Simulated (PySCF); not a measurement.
**Computed structure and properties of ThO2(NH3)4**

System: ThO2(NH3)4 (singlet); start: template (C4h). Method: PySCF 2.14.0, RKS TPSS, Th Stuttgart RSC 1997 with ECP60, O def2-SVP, N def2-SVP, H def2-SVP; non-relativistic Hamiltonian with scalar-relativistic core potentials where named; density fitting; no spin-orbit coupling.

Input of the relaxation:

```python
mol = gto.M(atom='''
Th    -0.00000    -0.00000     0.00000
O     -0.00000    -0.00000     1.82480
O     -0.00000    -0.00000    -1.82480
N      2.52600    -0.00000     0.00000
H      2.92400    -0.46960     0.81330
H      2.92400    -0.46960    -0.81330
H      2.92400     0.93920     0.00000
N      0.00000     2.52600     0.00000
H      0.46960     2.92400     0.81330
H      0.46960     2.92400    -0.81330
H     -0.93920     2.92400     0.00000
N     -2.52600     0.00000     0.00000
H     -2.92400     0.46960     0.81330
H     -2.92400     0.46960    -0.81330
H     -2.92400    -0.93920     0.00000
N     -0.00000    -2.52600     0.00000
H     -0.46960    -2.92400     0.81330
H     -0.46960    -2.92400    -0.81330
H      0.93920    -2.92400     0.00000''',
    basis={'Th': 'Stuttgart RSC 1997', 'O': 'def2-SVP', 'N': 'def2-SVP', 'H': 'def2-SVP'},
    ecp={'Th': 'Stuttgart RSC 1997'},
    charge=0, spin=0)
mf = dft.RKS(mol, xc='TPSS')
mf.grids.atom_grid = (50, 194)  # f atoms: unpruned, at least (60, 302)
mf = mf.density_fit()  # fitting sets: Th AutoAux, O def2-universal-JKFIT, N def2-universal-JKFIT, H def2-universal-JKFIT
mf.conv_tol = 1e-08; mf.max_cycle = 55
mf.kernel(dm0)  # dm0: converged density of the start geometry
# quasi-Newton relaxation in Cartesian coordinates to a largest gradient under 0.00045 Eh/bohr, steps kept in the point group
```

Run from Python with OMP_NUM_THREADS=4; the lines above give its settings. Where DIIS fails, smearing, a level shift and second-order steps follow.
It took 6.7 min on 4 threads of AMD EPYC 7R43 64-Core Processor (Zen 3) (shared host), from the converged density of the start.

Course of the relaxation:

```csv
step,energy above end (eV),largest force component within the symmetry (eV/Å)
0,1.8874,6.495
1,0.6037,1.418
2,0.3340,0.551
3,0.1878,0.494
4,0.0944,0.597
5,0.0262,0.338
6,0.0028,0.108
7,0.0006,0.059
8,0.0001,0.031
9,0.0000,0.004
```

Relaxed geometry (C4h):

```xyz
19

Th    0.0000    0.0000    0.0000
O     0.0000    0.0000    1.9857
O     0.0000    0.0000   -1.9857
N     2.8089   -0.0068    0.0000
H     3.1974   -0.4685    0.8306
H     3.1974   -0.4685   -0.8306
H     3.1984    0.9432    0.0000
N     0.0068    2.8089    0.0000
H     0.4685    3.1974    0.8306
H     0.4685    3.1974   -0.8306
H    -0.9432    3.1984    0.0000
N    -2.8089    0.0068    0.0000
H    -3.1974    0.4685    0.8306
H    -3.1974    0.4685   -0.8306
H    -3.1984   -0.9432    0.0000
N    -0.0068   -2.8089    0.0000
H    -0.4685   -3.1974    0.8306
H    -0.4685   -3.1974   -0.8306
H     0.9432   -3.1984    0.0000
```

```
      contact      Å
   Th1–O2 (O)  1.986
   Th1–O3 (O)  1.986
 Th1–N4 (NH3)  2.809
 Th1–N8 (NH3)  2.809
Th1–N12 (NH3)  2.809
Th1–N16 (NH3)  2.809
```

On the finer grid (75, 302):

```yaml
HOMO: -2.14 eV
LUMO: -0.94 eV
Dipole_about_the_centre_of_mass: 0.00 D
Set_of_Mulliken_populations_of_Th1_outside_the_core_potential: s 4.21, p 12.45, d 11.75, f 1.46
D3_BJ_dispersion_energy_not_in_the_energies: -0.530 eV
```

```csv
atom,Mulliken (e),Löwdin (e),spin (e)
Th1,0.13,-1.56,0.00
O2,-0.47,-0.05,0.00
O3,-0.47,-0.05,0.00
N4,-0.20,0.09,0.00
H5,0.14,0.11,0.00
H6,0.14,0.11,0.00
H7,0.13,0.11,0.00
N8,-0.20,0.09,0.00
H9,0.14,0.11,0.00
H10,0.14,0.11,0.00
H11,0.13,0.11,0.00
N12,-0.20,0.09,0.00
H13,0.14,0.11,0.00
H14,0.14,0.11,0.00
H15,0.13,0.11,0.00
N16,-0.20,0.09,0.00
H17,0.14,0.11,0.00
H18,0.14,0.11,0.00
H19,0.13,0.11,0.00
```

No frequency check is given for this geometry.

Rigid scan of O along the line from its metal:

```
distance to O2 (Å)  energy (eV)
              1.69        1.712
              1.79        0.653
              1.89        0.141
              1.99        0.000
              2.09        0.109
              2.19        0.384
              2.29        0.765
              2.44        1.448
```

Taking off one NH3 (charge 0, singlet; the rest: singlet) in vacuum, both parts rigid, costs 0.79 eV; the small basis without counterpoise inflates it.

Rigid scan of NH3 along the line from its metal:

```tsv
distance to N4 (Å)	energy (eV)
2.51	0.193
2.61	0.073
2.71	0.016
2.81	0.000
2.91	0.012
3.01	0.042
3.21	0.126
3.51	0.264
3.91	0.412
4.41	0.536
```

One start shape was tried, so this needn't be the lowest isomer.
